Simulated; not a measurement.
The gradient vanishes at this geometry of GaH3, reached from a start meant as GaH3.

```xyz
4

Ga    -0.4676    -0.4135     0.6843
H      0.9840    -0.3060     1.2893
H     -0.3530     0.7290    -0.8275
H     -0.1634    -0.0096    -1.1461
```
Charge 0, spin multiplicity 3.

**Question.** A frequency calculation with r2SCAN/def2-TZVP, unrestricted follows. What does it show?

**Answer.** Minimum, but no longer a trihydride: two hydrogens have paired, giving GaH with an H2 bound side-on. Modes (cm⁻¹): 489, 677, 756, 1100, 1832, 3056. At this level the state lies 2.54 eV above the end found at multiplicity 1, planar D3h GaH3. At this point <S²> = 2.01.
